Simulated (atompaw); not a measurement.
Plane-wave convergence, PAW (atompaw) potential for palladium (Pd)

```
Element                 : palladium
Generator               : atompaw 4.2.0.5
Type                    : PAW
Functional              : PBEsol
Relativity              : scalar-relativistic
Frozen core             : [Kr]
Valence charge          : 10
Reference configuration : 4d9 5s0 5p0 (charge +1)
Partial waves           : 5s (bound, empty): rc 3.00 bohr; 5s channel at 0.15 Ry: rc 1.95 bohr; 5p (bound, empty): rc 3.00 bohr; 5p channel at 0.05 Ry: rc 3.00 bohr; 4d (bound): rc 3.00 bohr; 4d channel at 3.3 Ry: rc 1.65 bohr
Local potential         : ultrasoft scheme with l = 3 at -0.5 Ry, radius 2.85 bohr
Core correction         : smooth core density matched at 2.10 bohr
Augmentation charge     : besselshape compensation charge, radius 2.84 bohr; PAW radius 3.00 bohr; waves and projectors: custom rrkj vanderbiltortho
```

The pseudo-atom Hamiltonian at the reference potential is diagonalised in spherical Bessel functions j_l(qr) that vanish at 20 bohr, with q² up to the cutoff. All-electron valence levels (Ry): 5s -0.8082, 5p -0.4506, 4d -1.0744.

Q: How do the lowest levels (Ry) of each channel move with the cutoff, and are there ghosts?

A:

| cutoff (Ry) | s #1 | s #2 | p #1 | d #1 | f #1 | f #2 | Σ f·Δε (mRy) |
| --- | --- | --- | --- | --- | --- | --- | --- |
| 8 | -0.8082 | -0.2098 | -0.4506 | -1.0656 | -0.0475 | 0.0537 | 79.6 |
| 10 | -0.8082 | -0.2101 | -0.4506 | -1.0732 | -0.0475 | 0.0537 | 10.8 |
| 12 | -0.8082 | -0.2102 | -0.4506 | -1.0742 | -0.0475 | 0.0536 | 1.7 |
| 18 | -0.8082 | -0.2102 | -0.4506 | -1.0744 | -0.0475 | 0.0536 | 0.4 |
| 21 | -0.8082 | -0.2102 | -0.4506 | -1.0744 | -0.0475 | 0.0536 | 0.2 |
| 25 | -0.8082 | -0.2102 | -0.4506 | -1.0744 | -0.0475 | 0.0536 | 0.1 |
| 400 | -0.8082 | -0.2102 | -0.4506 | -1.0744 | -0.0475 | 0.0536 | 0.0 |

Result: no extra level below or beside the all-electron valence levels (s, p, d, f tested); 10 mRy is reached at 12 Ry and 1 mRy at 18 Ry.

The atompaw run behind this took 3 s on one thread (processor not recorded).
